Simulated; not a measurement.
Q: Rf+, 103 electrons, occupied as [Rn] 5f14 6d1 7s2. All-electron calculation, non-relativistic Kohn-Sham, r2SCAN, spin-polarised, spherical densities, point nucleus; open shells are filled with parallel spins first (spin-orbit coupling, left out, can overturn this in heavy ions); meta-GGA in the generalised Kohn-Sham scheme; relativity is left out, which matters for an element this heavy. Program: a radial shooting solver on a logarithmic mesh with Libxc functionals. Some entries of the table are withheld. Estimate them.

| orbital | occ. | eigenvalue (eV) | <r^2> (bohr^2) |
|---|---|---|---|
| 1s down | 1 | -129707.7 | 0.0002820 |
| 1s up | 1 | -129707.7 | 0.0002820 |
| 2s up | 1 | -23102.86 | 0.004289 |
| 2s down | 1 | -23102.82 | 0.004289 |
| 2p up | 3 | -22437.50 | 0.003140 |
| 2p down | 3 | -22437.48 | 0.003140 |
| 3s up | 1 | -6075.774 | 0.02535 |
| 3s down | 1 | -6075.772 | 0.02535 |
| 3p up | 3 | -5742.068 | 0.02299 |
| 3p down | 3 | -5742.066 | 0.02299 |
| 3d up | 5 | -5119.080 | 0.01721 |
| 3d down | 5 | -5119.064 | 0.01721 |
| 4s up | 1 | -1643.447 | 0.1088 |
| 4s down | 1 | -1643.440 | 0.1088 |
| 4p up | 3 | -1481.930 | 0.1079 |
| 4p down | 3 | -1481.919 | 0.1079 |
| 4d up | 5 | -1179.483 | 0.1040 |
| 4d down | 5 | -1179.463 | 0.1040 |
| 4f up | 7 | -756.5266 | 0.09134 |
| 4f down | 7 | -756.5076 | 0.09134 |
| 5s up | 1 | -376.1607 | 0.4340 |
| 5s down | 1 | -376.1256 | 0.4341 |
| 5p up | 3 | -308.3564 | 0.4636 |
| 5p down | 3 | -308.3249 | 0.4637 |
| 5d up | 5 | -186.9876 | 0.5455 |
| 5d down | 5 | -186.9569 | 0.5455 |
| 6s up | 1 | -59.5564 | 2.194 |
| 6s down | 1 | -59.0544 | 2.174 |
| 6p up | 3 | -40.1978 | 2.732 |
| 5f up | 7 | -39.6956 | 0.9212 |
| 5f down | 7 | -39.5891 | 0.9151 |
| 6p down | 3 | -39.5365 | 2.702 |
| 6d up | 1 | -12.5778 | (1) |
| 6d down | 0 | -11.7005 | (2) |
| 7s up | 1 | (3) | 14.56 |
| 7s down | 1 | (4) | 15.37 |

A: 
(1) 6d up <r^2> (bohr^2): 5.847
(2) 6d down <r^2> (bohr^2): 6.063
(3) 7s up eigenvalue (eV): -10.3751
(4) 7s down eigenvalue (eV): -10.0230

The calculation behind this took 0.3 s on one thread (processor not recorded).
